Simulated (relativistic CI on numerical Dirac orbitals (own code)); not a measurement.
**Lr⁴⁺: 4f photoemission**

Computed with this model: Dirac-Coulomb-Breit CI, KLI orbitals optimised for each configuration, a model potential for QED, multiplet model of photoemission in the sudden approximation, unscaled Slater integrals; configurations [Rn] 5f13 → [Xe] 4f13 5d10 5f13 6s2 6p6; 300 K; Lorentzian 0.35 eV and Gaussian 0.6 eV FWHM. Energies are those of the free ion, without screening or charge transfer. The energies are binding energies and can lie tens of eV above those of solids. S is read from ⟨S²⟩ = S(S + 1).

Field parameters in Wybourne normalisation; cubic f-shell fields have B⁴₄ = √(5/14) B⁴₀ and B⁶₄ = −√(7/2) B⁶₀. The field is a parameter set, without covalency.

free ion: ground-state S = 0.50, centroid 720.36 eV. Peaks (eV, height): 708.9 (67), 709.9 (88), 712.5 (82), 714.2 (17), 715.0 (18), 732.2 (100), 733.8 (87).

Oh, B40 = 8280, B60 = 1300 cm⁻¹: ground-state S = 0.50, centroid 720.36 eV. Peaks (eV, height): 709.0 (66), 710.0 (74), 712.6 (65), 714.3 (14), 715.2 (14), 732.3 (100), 733.9 (58).

D3d, B20 = 8630, B40 = 1680, B43 = -3840, B60 = -900, B63 = -2340, B66 = 1590 cm⁻¹: ground-state S = 0.50, centroid 720.36 eV. Peaks (eV, height): 709.1 (72), 709.9 (85), 712.7 (61), 714.5 (14), 715.2 (14), 732.3 (100), 733.9 (66).

D4h, B20 = 3790, B40 = -2210, B44 = -3870, B60 = 2030, B64 = 2950 cm⁻¹: ground-state S = 0.50, centroid 720.36 eV. Peaks (eV, height): 709.0 (68), 709.9 (84), 712.6 (72), 714.3 (16), 715.1 (16), 732.2 (100), 733.8 (76).

Strongest unbroadened transitions for D3d, B20 = 8630, B40 = 1680, B43 = -3840, B60 = -900, B63 = -2340, B66 = 1590 cm⁻¹:

```
Energy (eV)  Relative strength
     708.92               65.3
     708.95               53.3
     709.03               54.0
     709.65               35.9
     709.95               44.1
     709.97               83.6
     710.00               71.2
     710.07               47.6
     712.48               47.2
     712.53               50.6
     732.09               69.1
     732.12               86.3
     732.14               51.3
     732.18               40.5
     732.41               60.8
     732.45               44.8
     733.83               52.2
     733.90              100.0
```
